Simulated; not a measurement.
Compare A (`C=CC(=O)OCC`) with its isomer B (`CC1CCC(=O)O1`).

Isolated molecules relaxed with PBE0-D4/def2-TZVP; ΔE leaves out vibrations. CCSD(T)/CBS adds triple-zeta CCSD(T) − MP2 to the extrapolated MP2 energy (def2 sets, frozen cores). Functionals use def2-TZVPP. B3LYP here is the variant with VWN-RPA as its local correlation; programs differ in this. One conformer a species, not always the lowest.

A:

```xyz
15

C    -2.693    1.385    0.631
C    -1.966    0.287    0.474
C    -0.490    0.362    0.437
O     0.160    1.370    0.539
O     0.038   -0.860    0.277
C     1.467   -0.931    0.213
C     1.970   -0.662   -1.185
H    -2.207    2.349    0.733
H    -3.775    1.349    0.661
H    -2.412   -0.695    0.368
H     1.888   -0.219    0.925
H     1.706   -1.946    0.533
H     1.738    0.359   -1.489
H     3.054   -0.791   -1.218
H     1.521   -1.356   -1.899
```

B:

Z-matrix (Å, degrees):
```
C
C 1 1.512
H 1 1.093 2 111.1
H 1 1.091 2 110.5 3 -120.1
H 1 1.092 2 110.1 3 120.0
C 2 1.532 1 114.1 3 -51.7
O 2 1.437 1 109.6 3 65.5
H 2 1.092 1 110.0 3 -178.3
C 6 1.518 2 102.6 1 92.4
H 6 1.092 2 110.1 1 -150.2
H 6 1.090 2 111.8 1 -30.1
C 7 1.350 2 111.6 1 -103.4
H 9 1.089 6 115.1 2 145.7
H 9 1.094 6 112.8 2 -90.6
O 12 1.193 7 122.5 2 176.9
```

Task: Which isomer does CCSD(T)/CBS put lower? Give the gap. (Best estimate.)

Result: The calculation gave: B, by 76.6 kJ/mol.

Task: Give E(B) − E(A) in kJ/mol with PBE0-D4, B2PLYP, PBE-D4, CCSD/def2-TZVPP, ωB97M-V, MP2/def2-TZVPP, B3LYP-D4. (Estimate.)

Result: the program gave: PBE0-D4 -91.5, B2PLYP -67.2, PBE-D4 -80.1, CCSD/def2-TZVPP -78.6, ωB97M-V -81.5, MP2/def2-TZVPP -86.5, B3LYP-D4 -64.2. None reverses the order clearly.

Largest T1 diagnostic: 0.014.

In def2-TZVPP, CCSD(T) changes the Hartree–Fock value by −15.7 kJ/mol (the triples alone add +1.6 kJ/mol) and MP2 changes it by −25.1 kJ/mol. From PBE to PBE0 (25 % exact exchange), in def2-TZVPP and without D4, E(B) − E(A) moves by −12.1 kJ/mol.

Wall-clock times of runs on species here (15 atoms): PBE0-D4/def2-TZVPP single point (2 runs), 2.4 to 2.9 s each on 2 to 8 threads, plus one NVIDIA H100 GPU for one of the runs; CCSD(T)/def2-TZVPP single point (2 runs), 8.5 s to 8.8 min each on 2 to 8 threads, plus one NVIDIA H100 GPU for one of the runs. They ran on AMD EPYC 7R13 or Arm Neoverse V1. The hosts and some GPUs were shared, and the program was a development build.
